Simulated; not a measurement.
The potassium ion K2+, 17 electrons, occupied as [Ne] 3s2 3p5 (the NIST ground configuration).

All-electron calculation, scalar-relativistic Kohn-Sham, exchange-only r2SCAN, spin-unpolarised, spherical densities, finite nucleus; meta-GGA in the generalised Kohn-Sham scheme; Fermi nuclear charge, rms radius 3.4349 fm. Program: a radial shooting solver on a logarithmic mesh with Libxc functionals.

Energy parts (hartree):
part                   energy
total              -600.24704
kinetic             604.51086
electron-nucleus  -1416.11263
Hartree             243.56768
exchange            -32.21296

Orbitals (lengths in bohr, moments of r in powers of bohr; <r^-3> diverges for s and p1/2):
[
 {"orbital": "1s", "occ.": "2", "eigenvalue (hartree)": "-130.9297", "<1/r>": "18.71", "<r^-3>": "-", "<r^4>": "0.0002021"},
 {"orbital": "2s", "occ.": "2", "eigenvalue (hartree)": "-14.05064", "<1/r>": "3.820", "<r^-3>": "-", "<r^4>": "0.05567"},
 {"orbital": "2p", "occ.": "6", "eigenvalue (hartree)": "-11.26276", "<1/r>": "3.706", "<r^-3>": "155.4", "<r^4>": "0.04830"},
 {"orbital": "3s", "occ.": "2", "eigenvalue (hartree)": "-2.09358", "<1/r>": "1.118", "<r^-3>": "-", "<r^4>": "5.031"},
 {"orbital": "3p", "occ.": "5", "eigenvalue (hartree)": "-1.42532", "<1/r>": "0.9985", "<r^-3>": "15.68", "<r^4>": "7.961"}
]

The highest occupied level is 3p at -38.785 eV. For comparison, the ionisation energy in NIST's Atomic Spectra Database is 45.803 eV (semi-empirical). In exact Kohn-Sham theory the highest level is minus the ionisation energy, but local and semilocal functionals leave it too shallow, through self-interaction and a potential that decays too fast; potentials with the right tail come closer.

Beside tabulated values, note that spin-unpolarised runs miss the spin-polarisation part of the exchange energy of open shells.

The calculation behind this took 0.06 s of wall time on one thread (processor not recorded).
